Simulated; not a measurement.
The gradient vanishes at this geometry of WO(OH)4 (point group Cs).

```xyz
10

W      0.0038    -0.0038     0.3613
O     -0.0980     0.0980     2.0666
O      1.8651    -0.1135    -0.1451
H      2.4190     0.6475     0.0983
O      0.0837     1.8575    -0.1412
H      0.3056     2.1878    -1.0259
O     -1.8575    -0.0837    -0.1412
H     -2.1878    -0.3056    -1.0259
O      0.1135    -1.8651    -0.1451
H     -0.6475    -2.4190     0.0983
```
Charge 0, spin multiplicity 1.

### Question
A frequency calculation with PBE/def2-TZVP with def2 ECPs, restricted follows. What does it show?

### Answer
First-order saddle, 122i cm⁻¹. Modes (cm⁻¹): 122i, 98, 116, 184, 232, 270, 272, 284, 351, 391, 464, 552 (the lowest ones). The lowest imaginary mode moves mainly H8, H6, H4, H10. Stepping along it and relaxing lowers the energy by 4.90 kcal/mol: the bonds are kept, in a shape that is square pyramidal (that point against this one: another conformation, H–O–W–O torsions 2/11/14/41/51/52° against 4/40/60°), and the point group is then C1 (minimum). Spin–orbit coupling is left out, which matters for heavy atoms.
